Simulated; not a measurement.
Reaction (hydrogenolysis of a B–Ge bond): `C[BH][GeH2][CH3]` + H₂ → `BC` + `[CH3][GeH3]`

Program: an electronic-structure code. Geometries: PBE0-D4/def2-TZVP. ΔE: electronic, gas phase. CBS: MP2 limit from def2 TZ/QZ plus the TZ coupled-cluster correction, frozen cores. This one scheme is used for every species. DFT in def2-TZVPP. For Ge outer-core shells are correlated without core-valence functions, which leaves a few kJ/mol of doubt a bond. Scalar relativity is left out up to krypton. Each species was taken in one conformer, which may not be the lowest.

```
           species  r2SCAN-D4 energy (Eh)
`C[BH][GeH2][CH3]`            -2183.42049
                H₂               -1.17130
              `BC`              -65.91263
     `[CH3][GeH3]`            -2118.68916
```

Work out ΔE.

ΔE = (-65.91263) + (-2118.68916) − (-2183.42049) − (-1.17130) = -0.01000 Eh = -6.3 kcal/mol. CCSD(T)/CBS gives -6.5 kcal/mol.

Largest T1 diagnostic among the species: 0.011.

From PBE to PBE0 (25 % exact exchange), in def2-TZVPP and without D4, ΔE moves by −1.4 kcal/mol. The D4 term adds +2.2 kcal/mol with B3LYP and +1.3 kcal/mol with PBE0; it sums over pairs of atoms, weighted by their polarisabilities, and B3LYP, whose exchange is more repulsive, gets the larger term.

B3LYP here is the variant with VWN-RPA as its local correlation; programs differ in this.

Wall times of runs on species here (2 to 13 atoms): PBE0-D4/def2-TZVPP single point (4 runs), 0.05 to 3.6 s each on 2 to 4 threads; PBE0-D4/def2-TZVP vibrational analysis (3 runs), 0.15 to 84 s each on 2 threads. The processor was Arm Neoverse V1 (where recorded). Some hosts were shared, so the times are rough. The program was a development build.
